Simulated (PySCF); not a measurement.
A series of related molecules.

All values: PBE0/pcSseg-1 (PySCF) at GFN2-xTB geometries, gas phase, one conformer each.

Task: Rank by the lowest Hirshfeld charge on any atom, lowest value first.
A. `C=C(F)C[Si@@](C)(N)[SiH3]`
B. `O(C)[Si@@](CC(F)=C)(C)[SiH3]`
C. `C=C(F)C[Si@@](C)([SiH3])NC`
D. `C[Si@](C=O)([SiH3])CC(F)=C`

Result: A (-0.315 e), C (-0.247 e), B (-0.227 e), D (-0.210 e).

Task: Rank by the highest IAO charge on any atom, highest value first.
A. `C=C(F)C[Si@@](C)([SiH3])NC`
B. `C([Si@@](C)(CC#N)[SiH3])C(=C)F`
C. `C=C(F)C[Si@@H](C)[SiH3]`
D. `C=C(F)C[Si@](C)([SiH3])C=O`
E. `C=C(F)C[Si@@](C)(N)[SiH3]`
F. `C=C(F)C[Si@](C)([SiH3])CF`

Result: E (+0.923 e), A (+0.900 e), B (+0.793 e), F (+0.767 e), D (+0.718 e), C (+0.632 e).

Task: Rank by HOMO energy, lowest first.
A. `C([Si@@](OC)([SiH3])C)C(F)=C`
B. `C=C(F)C[Si@](C)(O)[SiH3]`
C. `C=C(F)C[Si@](C)([SiH3])C=O`
D. `C=C(F)C[Si@](C)([SiH3])CC#N`
E. `C=C(F)C[Si@@](C)([SiH3])NC`

Result: D (-7.36 eV), B (-7.16 eV), A (-7.04 eV), C (-6.89 eV), E (-6.56 eV).

All values together:

| SMILES | change | formula | μ (D) | HOMO (eV) | LUMO (eV) | lowest IAO charge (e) | highest IAO charge (e) | lowest Hirshfeld charge (e) | highest Hirshfeld charge (e) |
| --- | --- | --- | --- | --- | --- | --- | --- | --- | --- |
| C=C(F)C[Si@@H](C)[SiH3] | parent | C4H11FSi2 | 2.01 | -7.12 | 0.02 | -0.703 (C) | +0.632 (Si) | -0.211 (C) | +0.289 (Si) |
| C=C(F)C[Si@](C)([SiH3])OC | H on Si replaced by OCH3 | C5H13FOSi2 | 1.88 | -7.04 | 0.02 | -0.733 (C) | +1.026 (Si) | -0.227 (O) | +0.370 (Si) |
| C=C(F)C[Si@](C)([SiH3])CF | H on Si replaced by CH2F | C5H12F2Si2 | 1.34 | -7.14 | -0.06 | -0.706 (C) | +0.767 (Si) | -0.213 (C) | +0.314 (Si) |
| C=C(F)C[Si@](C)(O)[SiH3] | H on Si replaced by OH | C4H11FOSi2 | 1.60 | -7.16 | -0.07 | -0.793 (O) | +1.026 (Si) | -0.312 (O) | +0.372 (Si) |
| C=C(F)C[Si@@](C)([SiH3])NC | H on Si replaced by NHCH3 | C5H14FNSi2 | 2.29 | -6.56 | 0.25 | -0.716 (C) | +0.900 (Si) | -0.247 (N) | +0.342 (Si) |
| C=C(F)C[Si@](C)([SiH3])C=O | H on Si replaced by CHO | C5H11FOSi2 | 1.65 | -6.89 | -1.67 | -0.704 (C) | +0.718 (Si) | -0.210 (C) | +0.308 (Si) |
| C=C(F)C[Si@@](C)(N)[SiH3] | H on Si replaced by NH2 | C4H12FNSi2 | 2.40 | -6.83 | 0.17 | -0.834 (N) | +0.923 (Si) | -0.315 (N) | +0.346 (Si) |
| C=C(F)C[Si@](C)([SiH3])CC#N | H on Si replaced by CH2CN | C6H12FNSi2 | 4.76 | -7.36 | -0.18 | -0.704 (C) | +0.793 (Si) | -0.241 (N) | +0.331 (Si) |

Conformers: `[CH2:1]=[C:2]([F:3])[CH2:4][Si@@H:5]([CH3:6])[SiH3:7]` with C1–C2–C4–Si5 106°, C2–C4–Si5–C6 -173°; `[CH2:1]=[C:2]([F:3])[CH2:4][Si@:5]([CH3:6])([SiH3:7])[O:8][CH3:9]` with C1–C2–C4–Si5 99°, C2–C4–Si5–C6 70°, C4–Si5–O8–C9 179°; `[CH2:1]=[C:2]([F:3])[CH2:4][Si@:5]([CH3:6])([SiH3:7])[CH2:8][F:9]` with C1–C2–C4–Si5 107°, C2–C4–Si5–C6 79°, C4–Si5–C8–F9 71°; `[CH2:1]=[C:2]([F:3])[CH2:4][Si@:5]([CH3:6])([OH:7])[SiH3:8]` with C1–C2–C4–Si5 -111°, C2–C4–Si5–C6 53°, C4–Si5–O7–H 45°; `[CH2:1]=[C:2]([F:3])[CH2:4][Si@@:5]([CH3:6])([SiH3:7])[NH:8][CH3:9]` with C1–C2–C4–Si5 -108°, C2–C4–Si5–C6 166°, C4–Si5–N8–C9 61°; `[CH2:1]=[C:2]([F:3])[CH2:4][Si@:5]([CH3:6])([SiH3:7])[CH:8]=[O:9]` with C1–C2–C4–Si5 108°, C2–C4–Si5–C6 99°, C4–Si5–C8–O9 30°; `[CH2:1]=[C:2]([F:3])[CH2:4][Si@@:5]([CH3:6])([NH2:7])[SiH3:8]` with C1–C2–C4–Si5 -105°, C2–C4–Si5–C6 58°, C4–Si5–N7–H 56° and -167°; `[CH2:1]=[C:2]([F:3])[CH2:4][Si@:5]([CH3:6])([SiH3:7])[CH2:8][C:9]#[N:10]` with C1–C2–C4–Si5 -112°, C2–C4–Si5–C6 67°, C4–Si5–C8–C9 63°.

Task: Give the shifts from the parent, `C=C(F)C[Si@@H](C)[SiH3]`.

Result: 
```csv
SMILES,change in μ (D),change in HOMO (eV),change in LUMO (eV)
C=C(F)C[Si@](C)([SiH3])OC,-0.13,+0.08,0.00
C=C(F)C[Si@](C)([SiH3])CF,-0.67,-0.02,-0.08
C=C(F)C[Si@](C)(O)[SiH3],-0.41,-0.04,-0.09
C=C(F)C[Si@@](C)([SiH3])NC,+0.28,+0.56,+0.23
C=C(F)C[Si@](C)([SiH3])C=O,-0.36,+0.23,-1.69
C=C(F)C[Si@@](C)(N)[SiH3],+0.39,+0.29,+0.15
C=C(F)C[Si@](C)([SiH3])CC#N,+2.75,-0.24,-0.20
```

Run times: 8 timed runs behind this (PBE0/pcSseg-1 NMR shielding; inputs of 18 to 23 atoms) took 41 s to 2.2 min of wall time each (median 79 s), on one thread of various AMD EPYC and Arm Neoverse processors. The hosts were shared with other jobs.
